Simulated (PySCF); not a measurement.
ClH₅InNO₂, neutral, multiplicity 1. Atoms are numbered in the order given.

```xyz
10

In    -0.1495    -0.1922     0.1305
Cl    -0.0442     2.1865    -0.0674
O      0.9351    -1.0919     1.5775
H      0.5353    -1.0337     2.4551
O     -1.7265    -1.1156    -0.7232
H     -2.4297    -0.4828    -0.9252
N      1.5482    -0.8253    -1.3048
H      2.2096    -1.3254    -0.7049
H      2.0230    -0.0237    -1.7237
H      1.2353    -1.4504    -2.0497
```
Charge 0, spin multiplicity 1.

Geometry optimised at B3LYP-D3(BJ)/def2-SVP. The structure was generated by enumeration; whether it is a known compound was not checked. The def2 effective core potentials stand for the cores of In; spin–orbit coupling is left out. The values are those of a single conformer.

Level of theory: PBE/def2-TZVP (PySCF).

ESP charges are fitted to the potential on shells at 1.4 to 2.0 van der Waals radii. Atomic charges (e):

```
atom  Löwdin  ESP fit  Mulliken
----  ------  -------  --------
In1    -0.09     0.79         ?
Cl2     0.01    -0.39     -0.41
O3     -0.32    -0.74         ?
H4      0.16     0.38      0.30
O5     -0.31    -0.67         ?
H6      0.16     0.33      0.30
N7     -0.14    -0.62         ?
H8      0.18     0.33      0.30
H9      0.18     0.28      0.28
H10     0.18     0.31      0.28
```

**Question.** Fill in the missing entries. (Estimate from the structure and the level; the computed values follow.)

**Answer.** 
- In1, Mulliken: 0.87
- O3, Mulliken: -0.65
- O5, Mulliken: -0.63
- N7, Mulliken: -0.64
